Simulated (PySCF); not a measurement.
Cl$_{3}$Sn (SMILES [Cl][Sn]([Cl])[Cl]), doublet, geometry from GFN2-xTB (such geometries of metal compounds can be far from the true shape) (the spin is typed, not shown lowest) (all electrons, no relativity).

PySCF was given this input:
```python
from pyscf import gto, scf

mol = gto.M(
    atom='''
Sn    0.08011881    0.38952516    0.24394853
Cl    2.10920530   -0.59452107   -0.61815509
Cl   -0.99467821   -1.32262552    1.56383984
Cl   -1.35017066    0.77148434   -1.66318043
''',
    basis='sto-3g',
    spin=1,
    verbose=5,
)

mf = scf.UHF(mol)
mf.kernel()
mf.analyze()
```

Task: What number of basis functions does PySCF with HF/STO-3G give?

Result: 54

Task: What is the computed <S^2> (HF/STO-3G)?

Result: 0.753

Task: What is the computed total energy (HF/STO-3G)?

Result: -7327.228659 Ha

Task: What dipole moment does HF/STO-3G give?

Result: 4.34 D

These values belong to the state on which the SCF converged, which isn't shown to be the lowest.
